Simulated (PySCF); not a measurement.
An unknown gives this computed stick spectrum. Method: PySCF 2.14.0, density-fitted response routines, TDDFT PBE0/def2-SVPD, vertical, gas phase, core orbitals frozen in the response. Geometries: GFN2-xTB, one conformer each.

```
state  λ (nm)       f
   S1   275.5   0.014
   S2   269.7   0.021
   S3   260.9  0.0019
   S4   252.8  0.0032
   S5   222.5  0.0039
   S6   213.4   0.011
```

**Question.** Which structure fits?
A. `C#CC[S@@](=O)CC`
B. `C[S@@](=O)[C@@H]1[C@@H]2C[C@@H]21`
C. `CO[C@H]1CC=CS1`
D. `C#CC#C[C@@H](C#C)S`

**Answer.** D. Its S1, at 4.50 eV, is the lowest among the candidates; the nearest of the others has S1 at 4.96 eV. S1 is HOMO→LUMO (48%), HOMO-1→LUMO (33%), HOMO→LUMO+1 (9%). Löwdin shares by element: HOMO sulfur 52%, carbon 31% or more (atoms not listed hold the other 17%); LUMO carbon 41% or more, sulfur 25% (atoms not listed hold the other 34%). At the same level the other candidates give, for their lowest levels:
- `C[S@@](=O)[C@@H]1[C@@H]2C[C@@H]21`: 221 nm (f 0.027); 216 nm (f 0.038); 199 nm (f 0.005); 197 nm (f 0.039); 189 nm (f 0.013); T1 4.98 eV; HOMO -6.40, LUMO 0.45 eV
- `C#CC[S@@](=O)CC`: 228 nm (f 0.059); 208 nm (f 0.002); 200 nm (f 0.022); 197 nm (f 0.012); 194 nm (f 0.046); T1 4.66 eV; HOMO -6.91, LUMO -0.18 eV
- `CO[C@H]1CC=CS1`: 250 nm (f 0.001); 225 nm (f 0.127); 218 nm (f 0.021); 201 nm (f 0.003); 193 nm (f 0.018); T1 3.74 eV; HOMO -6.03, LUMO 0.29 eV

The values belong to the conformer `[CH:1]#[C:2][C:3]#[C:4][C@H:5]([SH:6])[C:7]#[CH:8]`: H–S6–C5–C4 55°.
Triplets come from the Tamm–Dancoff approximation.

Time and hardware: 4 timed runs behind this (TDDFT PBE0/def2-SVPD; inputs of 12 to 15 atoms) took 27 to 53 s of wall time each, on one thread of various Arm Neoverse and Intel Xeon processors. The hosts were shared with other jobs, which can slow a run.
